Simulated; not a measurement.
Polarisabilities and homonuclear dispersion coefficients (atomic units). Code: a radial shooting solver on a logarithmic mesh with Libxc functionals. Model: non-relativistic Kohn-Sham, LDA (Slater exchange, Perdew-Wang correlation), spin-polarised, spherical densities, point nucleus; open shells are filled with parallel spins first (spin-orbit coupling, left out, can overturn this in heavy ions). Response by self-consistent Sternheimer equations with the Hartree and adiabatic LDA kernel. For heavy and open-shell atoms this level of theory can miss by tens of per cent. "Uncoupled" leaves out the induced potential. Quadrupole and octupole values are given only where no p, d or f shell is open. The Sternheimer factor gamma scales a distant field gradient at the nucleus by 1 - gamma.

| species | configuration | alpha1 (bohr^3) | alpha1, uncoupled | alpha2 (bohr^5) | alpha3 (bohr^7) | C6 | C8 | Sternheimer gamma | recommended alpha1 |
|---|---|---|---|---|---|---|---|---|---|
| Pt | [Xe] 4f14 5d9 6s1 | 56.33 | 94.44 | - | - | 518.8 | - | - | 48 +/- 4 |
| Au+ | [Xe] 4f14 5d10 | 12.60 | 20.54 | 85.30 | 614.8 | 92.29 | 2269 | -51.1 | - |
| Hg2+ | [Xe] 4f14 5d10 | 7.286 | 11.57 | 31.96 | 173.7 | 46.91 | 834.2 | -47.0 | - |
| Tl3+ | [Xe] 4f14 5d10 | 4.855 | 7.580 | 15.76 | 69.05 | 27.87 | 393.8 | -42.8 | - |
| Pb4+ | [Xe] 4f14 5d10 | 3.510 | 5.423 | 9.037 | 33.20 | 18.16 | 214.4 | -39.1 | - |
| Bi5+ | [Xe] 4f14 5d10 | 2.677 | 4.106 | 5.707 | 18.03 | 12.58 | 128.1 | -35.9 | - |
| Po6+ | [Xe] 4f14 5d10 | 2.119 | 3.234 | 3.852 | 10.67 | - | - | -33.2 | - |
| At7+ | [Xe] 4f14 5d10 | 1.725 | 2.622 | 2.728 | 6.714 | 6.830 | 54.63 | -30.8 | - |
| Rn8+ | [Xe] 4f14 5d10 | 1.434 | 2.174 | 2.005 | 4.433 | 5.252 | 37.95 | -28.8 | - |

Recommended values: Schwerdtfeger and Nagle, table of static dipole polarisabilities (2023 update), measured or computed.

Beside tabulated values, note that relativity, absent from the non-relativistic runs, is large for the heavy elements.

Run times: 9 timed runs behind this took 1.7 to 2.1 s of wall time each (median 1.8 s), on one thread (processor not recorded).
